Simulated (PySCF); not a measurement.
All values below come from B3LYP-D3(BJ)/def2-TZVP // TPSS-D3(BJ)/def2-SVP (PySCF). Gas-phase values, no solvent. One relaxed conformer stands for a flexible species; it need not be the lowest. B3LYP has the VWN-RPA correlation part, as in Gaussian. 

Reference species: [Hf(CH3)4] (neutral, multiplicity 1).

| Item | Result |
|---|---|
| HOMO–LUMO gap | 6.49 eV |
| coordination number | 4 |

Changed species: [Mo(=O)2(CH3)2] (M = Mo, dioxo; the reference has M = Hf).

Question: What does the change do to the HOMO–LUMO gap and coordination number?

Answer: the HOMO–LUMO gap falls by 1.23 eV, to 5.26 eV; the coordination number stays essentially unchanged.
